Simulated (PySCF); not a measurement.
Isomers of C2H4N2. Isolated molecules, 0 K electronic values unless said otherwise. One relaxed conformer stands for each flexible species; it need not be the lowest. Strings in code marks are SMILES.

Calculation: PySCF 2.14.0 with B3LYP-D3(BJ)/def2-TZVP. B3LYP has the VWN-RPA correlation part, as in Gaussian. 

| species | HOMO–LUMO gap (eV) | LUMO (eV) |
|---|---|---|
| `N(C#N)C` | 7.25 | -0.02 |
| `N(=C/C=N\[H])/[H]` (N–C–C–N torsion 180°) | 5.29 | -2.30 |
| `CN=C=N` | 7.71 | – |
| `N=C=CN` | (withheld) | -0.67 |
| `[H]/N=C\N=C` (C–N–C–N torsion 68°) | (withheld) | -1.56 |
| `NC#CN` | 6.44 | – |

**Question.** Some entries are withheld; supply them.

**Answer.** 
- `N=C=CN`, HOMO–LUMO gap (eV): 4.95
- `[H]/N=C\N=C` (C–N–C–N torsion 68°), HOMO–LUMO gap (eV): 5.75
